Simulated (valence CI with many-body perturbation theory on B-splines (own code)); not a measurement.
# Mc CII: what the settings do

Computed by valence CI with perturbative core correlation (CI+MBPT): four valence electrons over a frozen Dirac-Fock core [Ne], radial functions for each j: 6 s, 6 p, 5 d, 3 f, 1 g, with the one-electron correlation potential Σ1 (screened to all orders), the two-electron term Σ2, the three-electron term Σ3, Breit, model QED; selected single and double excitations, second order for the rest, scaled by the run's own slope (own B-spline code, finite nucleus).

The last digits are not significant, and no measured levels were compared; by estimate large intervals hold to a few tenths of a per cent, small ones and those within an open d or f shell to about a per cent. The start configuration was taken from a lighter ion of the sequence.

The reference run has the lowest level (3s^2 3p1/2^2) J=0 and an ionisation energy of 20866.1 eV. Its largest variational space holds 10000 state functions.

Levels are named by their leading jj configuration (3d3/2^4 stands for four electrons in 3d with j = 3/2), which in mixed levels can hold well under half, so a name can repeat and another be missing.

Changed runs:
A. natural orbitals for correlation on → off
B. scale of Σ1 1 → 0
C. logarithmic knot step 0.27 → 0.33
D. correlating orbitals by l 3 3 3 2 1 → 2 2 1 1 0; natural orbitals for correlation on → off (bad on purpose)

Excitation energies of the reference run in eV, and shifts in cm⁻¹:

| Level | Reference | A | B | C | D |
| --- | --- | --- | --- | --- | --- |
| (3s^2 3p1/2 3p3/2) J=1 | 3484.8 | -5160 | -6887 | -7.2 | -5499 |
| (3s^2 3p1/2 3p3/2) J=2 | 3497.4 | -5009 | -6873 | -7.1 | -5243 |
| (3s 3p1/2^2 3p3/2) J=2 | 3818.2 | -5435 | -2328 | -21 | -5655 |
| (3s 3p1/2^2 3p3/2) J=1 | 3856.9 | -4987 | -2533 | -18 | -5087 |
| (3s^2 3p1/2 3d3/2) J=2 | 3869.8 | -5793 | -3150 | -7.9 | -5876 |
| (3s^2 3p1/2 3d3/2) J=1 | 3966.9 | -4467 | -2969 | -11 | -4245 |
| (3s 3p1/2^2 3d3/2) J=1 | 4213.7 | -5771 | +1406 | -21 | -5712 |
| (3s 3p1/2^2 3d3/2) J=2 | 4228.4 | -5657 | +1401 | -21 | -5540 |
| (3s^2 3p1/2 3d5/2) J=2 | 4521.4 | -6512 | -7041 | -9.2 | -6649 |
| (3s^2 3p1/2 3d5/2) J=3 | 4526.8 | -5976 | -7055 | -9.1 | -6007 |
| (3s 3p1/2^2 3d5/2) J=3 | 4856.2 | -6630 | -2463 | -23 | -6592 |
| (3s 3p1/2^2 3d5/2) J=2 | 4884.5 | -5866 | -2463 | -23 | -5724 |
| Ionisation energy (eV) | 20866.1 | -1.4 | -1.9 | -0.0015 | -1.5 |

Run times: 5 timed runs behind this needed 7.9 to 12 s of wall time each (median 11 s), on one thread of Arm Neoverse V1. The hosts were shared, so the times are rough.
